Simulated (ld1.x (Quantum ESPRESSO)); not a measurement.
## Building the PAW potential for Fr (PBE, scalar-relativistic).

```
Element                 : francium (Fr)
Generator               : ld1.x (Quantum ESPRESSO) 7.5
Type                    : PAW
Functional              : PBE
Relativity              : scalar-relativistic
Frozen core             : [Rn]
Valence charge          : 1
Reference configuration : 6d1 7s0 7p0
Partial waves           : 7s (bound, empty): rcut 3.70, rcutus 4.25 bohr; 7s channel at 1.35 Ry: rcut 3.70, rcutus 4.25 bohr; 7p (bound, empty): rcut 3.35, rcutus 4.15 bohr; 7p channel at 1.25 Ry: rcut 3.35, rcutus 4.15 bohr; 6d (bound): rcut 3.65, rcutus 4.70 bohr; 6d channel at 0.65 Ry: rcut 3.65, rcutus 4.70 bohr
Local potential         : all-electron potential smoothed inside 3.40 bohr (lloc = -1)
Core correction         : Bessel-smoothed model core inside 2.35 bohr
Augmentation charge     : BESSEL, radius 2.60 bohr
```

Task: Is the overlap operator S = 1 + Σ q|β⟩⟨β| positive definite (Bessel basis up to 400 Ry)?

Result: No: its lowest eigenvalue is -0.663, in the d channel, so the generalised eigenproblem breaks down once the basis is large enough.

Test run stopped at test 1 of 4 (negative rho).

The ghost test of this file was not conclusive. Its overlap operator is not positive definite in a basis up to 400 Ry (lowest eigenvalue s -0.18, p -0.64, d -0.66), so the file is unfit for use: the generalised eigenproblem breaks down once the basis is large enough, and its test numbers describe a broken file.

Run time: the calculation behind this took 3.5 s of wall time on one thread (processor not recorded).
